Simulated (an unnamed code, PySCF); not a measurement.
Ga2(mu-Cl)2(H)4 (Cl₂Ga₂H₄), SMILES [Cl][GaH2].[Cl][GaH2] (of the two monomers; the molecule is their bridged dimer), neutral, multiplicity 1.

Coordinates come from a B3LYP-D3(BJ)/def2-SVP optimisation. The isomer is the one that the SMILES or the coordinates give; other isomers of the formula were not compared.

Vertical ionisation energy (IE) and electron affinity (EA) in eV. Rows of orbital energies are one-electron estimates. Where ΔSCF, EOM or ADC give a negative EA the extra electron is unbound and the value depends on the basis.

| level | IE | EA |
|---|---|---|
| −ε(HOMO), −ε(LUMO), CAM-B3LYP/def2-TZVP (PySCF) | 9.82 | 0.11 |
| −ε(HOMO), −ε(LUMO), PBE/def2-TZVP (PySCF) | 7.18 | 1.81 |
| ΔSCF, CAM-B3LYP/def2-TZVPD (unnamed code), final states of multiplicity 2 and 2 | 10.67 | -0.33 |
| ΔSCF, PBE/def2-TZVPD (unnamed code), final states of multiplicity 2 and 2 | 9.71 | 0.00 |

### Question
What vertical singlet–triplet gap does ΔSCF give with CAM-B3LYP/def2-TZVPD (unnamed code) and with PBE/def2-TZVPD (unnamed code)? (The exact figures need the calculation; the answer reports its results.)

### Answer
6.49 and 5.21 eV (triplet above singlet where positive).
